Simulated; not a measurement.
Born–Oppenheimer molecular dynamics of CH8Ge (10 atoms, charge 0, multiplicity 1). It starts at the highest image of a converged band. Of that band: Neighbouring images differ by up to 2.9 eV, so the band resolves the path poorly. A vibrational analysis at the climbing image gives one clearly imaginary mode, 1856i cm⁻¹: a first-order saddle point.

Level of theory: RKS r2SCANh/def2-SVP.

| Property | Result |
| --- | --- |
| ensemble | NVE (velocity Verlet) |
| time step | 0.5 fs |
| steps asked | 200 |
| starting velocities drawn for | 100 K |
| seed | 4722 |

Frames 2.5 fs apart, positions in Å, forces in eV/Å.

Velocities at 25 fs (Å/ps):

```
Ge 0.68 -1.69 -5.50
C -0.58 2.69 27.47
H 9.25 -4.34 -2.14
H -21.46 30.05 47.49
H 5.03 9.83 -11.71
H -14.33 35.25 -30.82
H -8.94 -7.85 54.13
H -8.62 47.52 -41.74
H -4.28 -23.64 -3.57
H 1.40 2.75 56.96
```

```xyz
10
Properties=species:S:1:pos:R:3:forces:R:3 time_fs=25 energy_less_start_eV=-1.404 T=1458
Ge 0.101 -0.284 -0.031 -0.70 1.84 -5.18
C 0.022 -0.021 2.462 0.33 -1.25 0.29
H -1.094 0.056 2.315 1.19 0.10 0.22
H 0.233 -0.446 3.456 0.04 0.23 0.11
H 0.578 0.927 2.290 -0.56 -0.37 0.34
H 1.360 0.342 -0.822 -0.77 -0.32 0.36
H -0.672 0.975 0.397 0.12 -0.31 0.23
H -0.930 -0.945 -1.060 0.30 0.57 0.01
H 0.636 -1.571 0.314 0.92 -1.94 0.89
H 0.462 -0.819 1.704 -0.87 1.46 2.73
10
Properties=species:S:1:pos:R:3:forces:R:3 time_fs=27.5 energy_less_start_eV=-2.072 T=2100
Ge 0.102 -0.288 -0.047 -0.43 0.76 -4.25
C 0.022 -0.017 2.532 0.56 0.82 2.00
H -1.044 0.049 2.317 -0.05 0.17 0.24
H 0.180 -0.362 3.575 0.05 0.43 -0.18
H 0.571 0.933 2.276 -0.68 -0.72 0.72
H 1.300 0.418 -0.885 -0.73 -0.54 0.65
H -0.687 0.941 0.534 0.44 -0.79 -0.26
H -0.940 -0.810 -1.160 0.52 0.39 0.40
H 0.645 -1.670 0.328 0.03 0.15 0.43
H 0.446 -0.780 1.912 0.29 -0.66 0.26
10
Properties=species:S:1:pos:R:3:forces:R:3 time_fs=30 energy_less_start_eV=-2.226 T=2253
Ge 0.103 -0.291 -0.066 -0.43 -0.31 -3.00
C 0.024 -0.008 2.612 -0.31 1.96 3.61
H -0.996 0.051 2.333 -1.18 0.04 0.13
H 0.131 -0.253 3.685 0.00 0.49 -0.05
H 0.527 0.904 2.301 0.15 0.27 0.49
H 1.199 0.463 -0.910 -0.08 -0.39 0.54
H -0.678 0.862 0.656 0.44 -0.78 -0.57
H -0.921 -0.653 -1.237 0.41 -0.01 0.52
H 0.658 -1.765 0.367 -0.52 1.52 -0.08
H 0.451 -0.787 2.134 1.52 -2.81 -1.57
10
Properties=species:S:1:pos:R:3:forces:R:3 time_fs=32.5 energy_less_start_eV=-2.525 T=2540
Ge 0.104 -0.294 -0.088 -0.62 -1.10 -1.85
C 0.025 0.008 2.709 0.01 -2.35 1.17
H -1.007 0.054 2.359 -0.10 -0.29 0.53
H 0.081 -0.115 3.793 -0.02 0.32 0.28
H 0.493 0.890 2.353 0.87 1.02 -0.03
H 1.096 0.487 -0.905 0.98 0.16 0.07
H -0.644 0.738 0.747 0.12 -0.28 -0.47
H -0.878 -0.497 -1.285 -0.03 -0.44 0.28
H 0.642 -1.775 0.403 -0.59 1.70 -0.46
H 0.525 -0.922 2.286 -0.62 1.26 0.48
10
Properties=species:S:1:pos:R:3:forces:R:3 time_fs=35 energy_less_start_eV=-2.598 T=2612
Ge 0.104 -0.298 -0.112 -0.56 -0.92 -1.59
C 0.026 0.015 2.812 0.26 -1.79 0.23
H -1.025 0.042 2.416 0.86 -0.35 0.84
H 0.031 0.041 3.914 0.02 -0.02 -0.10
H 0.503 0.924 2.409 0.24 -0.41 0.28
H 1.048 0.520 -0.894 1.51 0.51 -0.12
H -0.604 0.599 0.811 -0.40 0.44 0.04
H -0.837 -0.367 -1.317 -0.45 -0.72 -0.06
H 0.593 -1.688 0.413 -0.22 0.72 -0.37
H 0.571 -0.999 2.456 -1.25 2.54 0.83
10
Properties=species:S:1:pos:R:3:forces:R:3 time_fs=37.5 energy_less_start_eV=-2.839 T=2843
Ge 0.104 -0.302 -0.136 -0.58 1.64 -2.50
C 0.029 0.013 2.917 0.21 1.28 1.28
H -0.999 0.009 2.519 0.27 -0.21 0.45
H -0.017 0.195 4.027 0.13 -0.47 -0.73
H 0.527 0.938 2.481 -0.30 -1.28 0.46
H 1.085 0.579 -0.887 0.90 0.03 0.41
H -0.586 0.484 0.876 -0.58 0.75 0.19
H -0.821 -0.278 -1.351 -0.48 -0.79 -0.07
H 0.533 -1.565 0.405 0.63 -1.60 0.34
H 0.550 -0.938 2.672 -0.19 0.65 0.18
10
Properties=species:S:1:pos:R:3:forces:R:3 time_fs=40 energy_less_start_eV=-2.804 T=2813
Ge 0.103 -0.306 -0.163 -0.58 3.31 -2.38
C 0.031 0.018 3.028 -1.05 4.24 2.44
H -0.961 -0.037 2.648 -0.95 -0.12 -0.27
H -0.059 0.322 4.101 0.19 -0.66 -0.38
H 0.539 0.884 2.577 0.02 -0.38 -0.16
H 1.175 0.638 -0.856 -0.02 -0.64 0.84
H -0.600 0.411 0.949 -0.23 0.45 -0.42
H -0.832 -0.236 -1.388 -0.19 -0.75 0.17
H 0.509 -1.531 0.414 0.90 -2.34 0.53
H 0.526 -0.854 2.898 1.90 -3.10 -0.38
10
Properties=species:S:1:pos:R:3:forces:R:3 time_fs=42.5 energy_less_start_eV=-3.179 T=3172
Ge 0.102 -0.307 -0.192 0.04 1.71 -0.59
C 0.030 0.040 3.151 -0.28 -0.92 1.29
H -0.970 -0.090 2.764 -0.32 -0.07 -0.28
H -0.089 0.413 4.158 0.11 -0.25 0.89
H 0.554 0.811 2.661 0.71 1.01 -1.10
H 1.265 0.662 -0.776 -0.57 -0.92 0.79
H -0.628 0.365 0.997 0.14 0.11 -0.95
H -0.855 -0.240 -1.415 0.11 -0.65 0.30
H 0.532 -1.621 0.449 0.17 -0.24 -0.51
H 0.589 -0.908 3.108 -0.12 0.22 0.15
10
Properties=species:S:1:pos:R:3:forces:R:3 time_fs=45 energy_less_start_eV=-3.167 T=3163
Ge 0.101 -0.306 -0.221 0.45 0.00 0.77
C 0.027 0.060 3.280 0.68 -2.31 -0.18
H -0.994 -0.146 2.866 0.94 0.19 0.15
H -0.113 0.488 4.261 0.12 -0.02 0.79
H 0.602 0.783 2.690 -0.23 -0.08 -0.16
H 1.323 0.632 -0.651 -0.62 -0.74 0.39
H -0.649 0.326 0.992 0.20 0.02 -0.89
H -0.871 -0.281 -1.426 0.24 -0.47 0.17
H 0.568 -1.730 0.455 -0.35 1.18 -1.10
H 0.652 -0.961 3.323 -1.43 2.22 0.06
10
Properties=species:S:1:pos:R:3:forces:R:3 time_fs=47.5 energy_less_start_eV=-3.345 T=3334
Ge 0.100 -0.305 -0.250 0.43 -1.27 1.24
C 0.028 0.069 3.409 1.02 -0.32 -0.14
H -0.970 -0.192 2.975 0.77 0.27 0.21
H -0.128 0.559 4.404 0.23 -0.31 -0.66
H 0.638 0.753 2.710 -1.08 -0.88 1.06
H 1.347 0.560 -0.503 -0.12 -0.14 -0.15
H -0.659 0.289 0.936 -0.09 0.18 -0.29
H -0.875 -0.351 -1.427 0.23 -0.24 -0.14
H 0.584 -1.774 0.399 -0.52 1.46 -1.07
H 0.637 -0.895 3.542 -0.87 1.24 -0.07
10
Properties=species:S:1:pos:R:3:forces:R:3 time_fs=50 energy_less_start_eV=-3.431 T=3417
Ge 0.099 -0.306 -0.277 0.13 -1.71 0.94
C 0.033 0.078 3.537 -0.36 2.64 0.03
H -0.906 -0.223 3.095 -0.54 -0.02 -0.12
H -0.131 0.614 4.514 0.08 -0.15 -1.01
H 0.616 0.678 2.787 -0.54 -0.23 0.83
H 1.364 0.480 -0.364 0.50 0.50 -0.54
H -0.676 0.264 0.863 -0.49 0.40 0.41
H -0.865 -0.434 -1.437 0.20 0.03 -0.44
H 0.570 -1.735 0.280 -0.38 0.77 -0.58
H 0.581 -0.769 3.760 1.40 -2.24 0.48
10
Properties=species:S:1:pos:R:3:forces:R:3 time_fs=52.5 energy_less_start_eV=-3.391 T=3378
Ge 0.099 -0.307 -0.304 -0.27 -0.16 0.39
C 0.036 0.096 3.666 -0.48 -0.54 0.79
H -0.869 -0.255 3.209 -0.92 -0.21 -0.01
H -0.131 0.664 4.571 -0.31 0.73 0.10
H 0.568 0.593 2.905 1.03 1.10 -0.84
H 1.407 0.428 -0.255 0.32 0.61 -0.70
H -0.719 0.261 0.811 -0.47 0.31 0.43
H -0.842 -0.515 -1.472 0.26 0.35 -0.54
H 0.536 -1.655 0.129 0.14 -1.10 0.30
H 0.591 -0.750 4.001 0.71 -1.08 0.07
```

Of the whole run (100 fs, mean temperature of the second half 3339 K): The conserved energy stayed within 0.41 meV per atom of its start (net change -0.21 meV per atom), so the integration is sound. The kinetic energy rose, since the run started high on the potential surface and went downhill. It ends in pieces (CH4 + GeH4), so much of that is their flight and rotation, not heat. A run of 0.1 ps of so small a system gives no equilibrium averages. The orbitals stay closed-shell, which can raise the energy where a bond breaks towards radicals; this wasn't checked here.

Time of the run: 6.9 min on 2 threads of Arm Neoverse V1, with other jobs on the host, peak memory 0.2 GiB.
